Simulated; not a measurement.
All-electron atom: Lr I in [Rn] 5f14 7s2 7p1. All-electron calculation, Dirac Kohn-Sham, PBE, spin-unpolarised, spherical densities, point nucleus; open shells fill j = l - 1/2 first. Program: a radial shooting solver on a logarithmic mesh with Libxc functionals.

Normalised radial functions P(r) = r R(r) (large component), r in bohr:

r           6p1/2    6p3/2    5f5/2
0.002216   0.0440   0.0076   0.0000
0.0031     0.0590   0.0134   0.0000
0.004339   0.0796   0.0234   0.0000
0.006071   0.1068   0.0398   0.0001
0.008496   0.1406   0.0648   0.0002
0.01189    0.1768   0.0997   0.0006
0.01664    0.2032   0.1405   0.0020
0.02328    0.1954   0.1723   0.0061
0.03257    0.1204   0.1639   0.0176
0.04558   -0.0378   0.0776   0.0474
0.06379   -0.2223  -0.0878   0.1158
0.08926   -0.2685  -0.2298   0.2467
0.1239    -0.0346  -0.1647   0.4304
0.1734     0.3261   0.1438   0.5834
0.2426     0.2926   0.3287   0.5033
0.3395    -0.2672   0.0004   0.0438
0.4751    -0.5478  -0.4551  -0.6281
0.6648     0.0688  -0.2468  -1.0663
0.9303     0.8744   0.4935  -1.0225
1.302      1.0010   0.9265  -0.6910
1.822      0.5897   0.7633  -0.3550
2.549      0.1979   0.3698  -0.1403
3.567      0.0358   0.1066  -0.0415
4.992      0.0029   0.0161  -0.0082
6.985      0.0001   0.0010  -0.0009
9.775      0.0000   0.0000  0.0000
13.68      0.0000   0.0000  0.0000
19.14      0.0000   0.0000  0.0000

6p1/2: eigenvalue -46.125 eV, 4 radial nodes at r = 0.0426, 0.128, 0.294, 0.648 bohr, <r> = 1.30 bohr, 90 % of the charge inside 1.88 bohr. 6p3/2: eigenvalue -27.621 eV, 4 radial nodes at r = 0.0541, 0.151, 0.340, 0.750 bohr, <r> = 1.59 bohr, 90 % of the charge inside 2.31 bohr. 5f5/2: eigenvalue -14.774 eV, 1 radial node at r = 0.347 bohr, <r> = 0.976 bohr, 90 % of the charge inside 1.55 bohr.

Timing: the calculation behind this took 0.33 s of wall time on one thread (processor not recorded).
